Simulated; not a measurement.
Reactions of Cl2HInO, SMILES `[OH][In]([Cl])[Cl]`.

Gas-phase electronic energies from the program, PBE0-D4/def2-TZVP geometries. CCSD(T)/CBS is the MP2 limit (def2-TZVPP, def2-QZVPP) plus CCSD(T) − MP2 in def2-TZVPP, frozen cores. This one scheme is used for every species. Open shells (•) are unrestricted, without spin–orbit coupling. Elements past krypton have def2 core potentials. For Ge, In, Se, Zr outer-core shells are correlated without core-valence functions, which leaves a few kJ/mol of doubt a bond. Scalar relativity is left out up to krypton. One conformer a species, not always the lowest.

(1) Order these by ΔE at CCSD(T)/CBS, lowest first. (An estimate is asked.)
A. `[OH][In]([Cl])[Cl]` + H₂Se → `[Cl][In]([Cl])[SeH]` + H₂O
B. `[OH][In]([Cl])[Cl]` + `[SiH3]`• → `[O][In]([Cl])[Cl]`• + SiH₄
C. `[OH][In]([Cl])[Cl]` + `N=C=O` → `O=C=[N][In]([Cl])[Cl]` + H₂O
D. `[OH][In]([Cl])[Cl]` + `[OH][Ge][SH]` → `[OH][In]([SH])[Cl]` + `[OH][Ge][Cl]`
E. `[OH][In]([Cl])[Cl]` + `BOCN` → `[NH2][In]([Cl])[Cl]` + `BOCO`
F. `[OH][In]([Cl])[Cl]` + `C[N](C)[Zr]([NH2])([F])[Cl]` → `C[N](C)[In]([OH])[Cl]` + `[NH2][Zr]([F])([Cl])[Cl]`
G. `[OH][In]([Cl])[Cl]` + `F[C](F)F`• → `[O][In]([Cl])[Cl]`• + `FC(F)F`
H. `[OH][In]([Cl])[Cl]` + H₂ → `[Cl][InH][Cl]` + H₂O

Largest T1 diagnostic: 0.018, for `N=C=O`.

## Answers

(1) A (-93.1 kJ/mol), C (-33.7 kJ/mol), D (-18.6 kJ/mol), H (-2.7 kJ/mol), F (+9.3 kJ/mol), E (+23.0 kJ/mol), G (+51.2 kJ/mol), B (+123.2 kJ/mol).

Wall-clock times of runs on species here (2 to 15 atoms): PBE0-D4/def2-TZVPP single point (22 runs), 0.05 to 6 s each on 2 to 4 threads, plus one NVIDIA H100 GPU for 2 of the runs; PBE0-D4/def2-TZVP vibrational analysis (19 runs), 0.15 s to 2.7 min each on 2 to 4 threads. They ran on various AMD EPYC, Arm Neoverse and Intel Xeon processors (where recorded). Some hosts and some GPUs were shared with other jobs. The program was a development build.
